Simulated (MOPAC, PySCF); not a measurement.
[Mo(CO)6], neutral singlet in the gas phase. 

Cartesian coordinates (Å):
```xyz
13

Mo     0.0024     0.0020    -0.0008
O      3.1454    -0.2796     0.6276
C      2.0142    -0.1786     0.4020
O      0.3866     3.1587    -0.4898
C      0.2482     2.0226    -0.3146
O     -0.5759     0.5601     3.1144
C     -0.3672     0.3588     1.9934
O      0.5797    -0.5576    -3.1159
C      0.3715    -0.3554    -1.9951
O     -0.3810    -3.1546     0.4901
C     -0.2430    -2.0186     0.3138
O     -3.1402     0.2855    -0.6305
C     -2.0092     0.1834    -0.4042
```
Charge 0, multiplicity 1.

All levels are single points at this geometry (BP86-D3(BJ)/def2-SVP); Pople sets use spherical d functions. Orbital energies aren't observables, and empty levels follow the basis.

| level | HOMO (eV) | LUMO (eV) | gap (eV) | dipole (D) | vertical IE, Delta-SCF (eV) |
|---|---|---|---|---|---|
| PBE-D3(BJ)/def2-TZVP in PySCF | -6.51 | -2.94 | 3.57 | 0.00 | – |
| TPSSh-D3(BJ)/def2-TZVP in PySCF | -6.86 | -2.50 | 4.36 | 0.00 | – |
| B3LYP/6-311+G** (LANL2DZ on Mo) in PySCF | -7.33 | -2.30 | 5.03 | 0.00 | – |
| B3LYP/6-31G* (LANL2DZ on Mo) in PySCF | -7.03 | -1.96 | 5.07 | 0.00 | 8.79 |
| B3LYP/LANL2DZ in PySCF | -7.30 | -2.44 | 4.86 | 0.00 | – |
| BP86/6-31G* (LANL2DZ on Mo) in PySCF | -6.45 | -2.73 | 3.72 | 0.00 | – |
| M06-2X/6-31G* (LANL2DZ on Mo) in PySCF | -8.14 | -0.79 | 7.34 | 0.00 | – |
| PBE/6-31G* (LANL2DZ on Mo) in PySCF | -6.33 | -2.62 | 3.71 | 0.00 | 8.82 |
| SVWN5/6-31G* (LANL2DZ on Mo) in PySCF | -6.60 | -2.89 | 3.70 | 0.00 | – |
| HF/6-31G* (LANL2DZ on Mo) in PySCF | -9.26 | 1.61 | 10.87 | 0.00 | 7.49 |
| AM1 in MOPAC | -7.80 | -0.34 | 7.47 | 0.00 | – |
| PM6 in MOPAC | -8.86 | 0.06 | 8.92 | 0.00 | – |
| PM7 in MOPAC | -9.74 | -0.16 | 9.58 | 0.00 | – |
